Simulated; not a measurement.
`OC1(F)C=C[Se]1` → `CC1(F)OC1=[Se]`  (isomerisation)

Computed with an electronic-structure code on PBE0-D4/def2-TZVP structures; ΔE is electronic, products minus reactants. CBS: MP2 limit from def2 TZ/QZ plus the TZ coupled-cluster correction, frozen cores. Functionals use def2-TZVPP. B3LYP here is the variant with VWN-RPA as its local correlation; programs differ in this. For Se outer-core shells are correlated without core-valence functions, which leaves a few kJ/mol of doubt a bond. Scalar relativity is left out up to krypton. One conformer a species, not always the lowest.

**Question.** Is it downhill or uphill in electronic energy at CCSD(T)/CBS, and by how much? (Estimate.)

**Answer.** The program gave: Uphill: ΔE = +6.0 kcal/mol.

**Question.** What do these levels give: PBE-D4, r2SCAN-D4, ωB97X-V, B2PLYP, PBE, PBE0, B3LYP, HF/def2-TZVPP, MP2/def2-TZVPP, CCSD(T)/def2-TZVPP, HF/def2-QZVPP, MP2/CBS(def2)? (Estimate.)

**Answer.** Computed: PBE-D4 1.9, r2SCAN-D4 1.3, ωB97X-V 3.6, B2PLYP 2.4, PBE 1.2, PBE0 3.5, B3LYP 2.2, HF/def2-TZVPP 5.6, MP2/def2-TZVPP 3.9, CCSD(T)/def2-TZVPP 5.2, HF/def2-QZVPP 5.5, MP2/CBS(def2) 4.7 kcal/mol.

Largest T1 diagnostic among the species: 0.015.

From PBE to PBE0 (25 % exact exchange), in def2-TZVPP and without D4, ΔE moves by +2.3 kcal/mol. The D4 term adds +1.3 kcal/mol with B3LYP and +0.6 kcal/mol with PBE0; it sums over pairs of atoms, weighted by their polarisabilities, and B3LYP, whose exchange is more repulsive, gets the larger term.

Wall times of runs on species here (9 atoms): PBE-D4/def2-TZVPP single point (2 runs), 1.1 to 3.4 s each; r2SCAN-D4/def2-TZVPP single point (2 runs), 1.8 to 7 s each; PBE0-D4/def2-TZVP relaxation (2 runs), 14 to 43 s each; CCSD(T)/def2-TZVPP single point (2 runs), 78 s to 6.4 min each. They ran on 4 threads of AMD EPYC 9R45 or Arm Neoverse V1. The hosts were shared, and the program was a development build.
